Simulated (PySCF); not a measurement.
Ligand exchange on a metal centre used in film growth or etching (Ti F-CH3). Isolated molecules, 0 K electronic values unless said otherwise. One relaxed conformer stands for each flexible species; it need not be the lowest.

The dipole moment from two functionals at the same geometries (BP86-D3(BJ)/def2-SVP), both in PySCF: PBE-D3(BJ)/def2-TZVP and TPSSh-D3(BJ)/def2-TZVP. 

```
species                                   PBE-D3(BJ)/def2-TZVP (D)  TPSSh-D3(BJ)/def2-TZVP (D)
----------------------------------------  ------------------------  --------------------------
0 of 4 F replaced by CH3 ([Ti(F)4])                           0.01                        0.01
1 of 4 F replaced by CH3 ([Ti(F)3(CH3)])                      1.38                        1.48
3 of 4 F replaced by CH3 ([Ti(F)(CH3)3])                      1.31                        1.35
4 of 4 F replaced by CH3                                      0.01                        0.01
```

Over these rows, drawn at random from the members with no instability flagged (it was tested for open shells, ions and some series alone), PBE minus TPSSh-D3(BJ): mean -0.04 D, from -0.10 D to 0.00 D.
